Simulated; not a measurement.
No91+, 11 electrons, occupied as [Ne] 3s1.

Calculated with a radial shooting solver on a logarithmic mesh with Libxc functionals: scalar-relativistic Kohn-Sham, PBE, spin-unpolarised, spherical densities, point nucleus.

Energy parts (eV):
total: -645941.60
kinetic: 870808.51
electron-nucleus: -1547049.29
Hartree: 36305.83
exchange-correlation: -6006.64

Orbitals (lengths in bohr, moments of r in powers of bohr):
orbital,occ.,eigenvalue (eV),<r>
1s,2,-160512.1,0.01156
2s,2,-38847.09,0.04803
2p,6,-32801.22,0.04616
3s,1,-15837.06,0.1174
3p,0,-14101.07,0.1211
4s,0,-8455.828,0.2196

The highest occupied level is 3s at -15837.1 eV. For comparison, the ionisation energy in NIST's Atomic Spectra Database is 15800 eV (theoretical). In exact Kohn-Sham theory the highest level is minus the ionisation energy, but local and semilocal functionals leave it too shallow, through self-interaction and a potential that decays too fast; potentials with the right tail come closer.

Beside tabulated values, note that spin-unpolarised runs miss the spin-polarisation part of the exchange energy of open shells, and scalar-relativistic runs lack spin-orbit coupling.

Cost: the run behind this took 0.06 s (wall time) on one thread (processor not recorded).
